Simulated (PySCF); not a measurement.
In(H)2(Cl)(OMe2) (C2H8ClInO), SMILES COC.[Cl][InH2] (of its parts, which are bonded in the computed structure), neutral, multiplicity 1.

Geometry optimised at PBE-D3(BJ)/def2-SVP. The def2 effective core potentials stand for the cores of In; spin–orbit coupling is left out.

Vertical ionisation energy (IE) and electron affinity (EA) in eV. Rows of orbital energies are one-electron estimates. Where ΔSCF, EOM or ADC give a negative EA the extra electron is unbound and the value depends on the basis.

```json
[
 {"level": "−ε(HOMO), −ε(LUMO), ωB97X/def2-TZVP (PySCF)", "IE": "10.08", "EA": "-1.14"},
 {"level": "−ε(HOMO), −ε(LUMO), PBE/def2-TZVP (PySCF)", "IE": "___", "EA": "___"}
]
```

Q: Some entries are withheld; supply them. (Estimate from the structure and the level; the computed values follow.)

A: 
- −ε(HOMO), −ε(LUMO), PBE/def2-TZVP (PySCF), IE: 6.36
- −ε(HOMO), −ε(LUMO), PBE/def2-TZVP (PySCF), EA: 1.33
